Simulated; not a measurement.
Q: Charge is removed step by step from the 6d5/2 level of neutral flerovium, starting from [Rn] 5f14 6d(3/2: 4, 5/2: 6) 7s2 7p2. Calculated with a radial shooting solver on a logarithmic mesh with Libxc functionals: Dirac Kohn-Sham, PBEsol, spin-unpolarised, spherical densities, point nucleus; open shells fill j = l - 1/2 first. At the starting occupation the eigenvalue is -12.680 eV. Estimate the energy to remove one whole electron from this level, the eigenvalue at the end, and how far E(n) bends from a straight line.

A: Delta-SCF 18.001 eV; final eigenvalue -23.551 eV; the deviation from the straight line is -1.361 eV at 0.5 electron removed, the largest on the grid computed. Slater's transition state (half an electron removed) gives 17.944 eV. Integrating minus the eigenvalue over the occupation (Janak's theorem) gives 18.001 eV. The mean slope of the eigenvalue, de/dn, is 10.9 eV per electron.

Run times: 9 timed runs behind this took 0.31 to 0.32 s of wall time each (median 0.32 s), on one thread (processor not recorded).
